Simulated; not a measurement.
Harmonic frequencies (cm⁻¹) at PBE0-D4/def2-TZVP from the program: 33, 83, 199, 221, 258, 271, 377, 405, 451, 543, 628, 658, 709, 778, 784, 810, 898, 957, 1303, 1407, 1456, 1908, 2689, 3005, 3090, 3129, 3899.

Each molecule was computed in one conformer, which needn't be the lowest.

Q: Which molecule is it?
A. `[SiH3]C[AsH2]`
B. `C[Si]1(O)[BH][AlH]1`
C. `CN1BC1`
D. `CB(F)C=O`

A: B.

Wall-clock times of runs on species here: PBE0-D4/def2-TZVP vibrational analysis (4 runs), 1.7 to 3.8 min each. They ran on 2 to 4 threads of various Arm Neoverse and Intel Xeon processors (where recorded). Some shared hosts; development build.
